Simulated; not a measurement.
Isolated molecules relaxed with PBE0-D4/def2-TZVP; ΔE leaves out vibrations. CCSD(T)/CBS is the MP2 limit (def2-TZVPP, def2-QZVPP) plus CCSD(T) − MP2 in def2-TZVPP, frozen cores. This one scheme is used for every species. DFT in def2-TZVPP. One conformer a species, not always the lowest.

Reaction (substitution at a C–Al bond): `O=C/C=[CH]/[AlH2]` + `[CH3][Al]([CH3])[OH]` → `[CH3][Al-]1([CH3])[O]C=CC=[O+]1` + `[AlH3]`

```tsv
species	r2SCAN0 energy (Eh)
`O=C/C=[CH]/[AlH2]`	-434.83781
`[CH3][Al]([CH3])[OH]`	-398.09065
`[CH3][Al-]1([CH3])[O]C=CC=[O+]1`	-588.80734
`[AlH3]`	-244.16422
```

Problem. Work out ΔE.

Solution. ΔE = (-588.80734) + (-244.16422) − (-434.83781) − (-398.09065) = -0.04310 Eh = -1.17 eV. CCSD(T)/CBS gives -0.89 eV.

Largest T1 diagnostic among the species: 0.016.

At CCSD(T), def2-SVP lies −0.29 eV from the extrapolated value and def2-TZVPP −0.03 eV. In def2-TZVPP, CCSD(T) changes the Hartree–Fock value by +0.15 eV (the triples alone add −0.02 eV) and MP2 changes it by +0.18 eV.

Wall times of runs on species here: PBE0-D4/def2-TZVP vibrational analysis (3 runs), 6 s to 4.7 min each. They ran on 2 threads of AMD EPYC 7B13 (where recorded). Some shared hosts; development build.
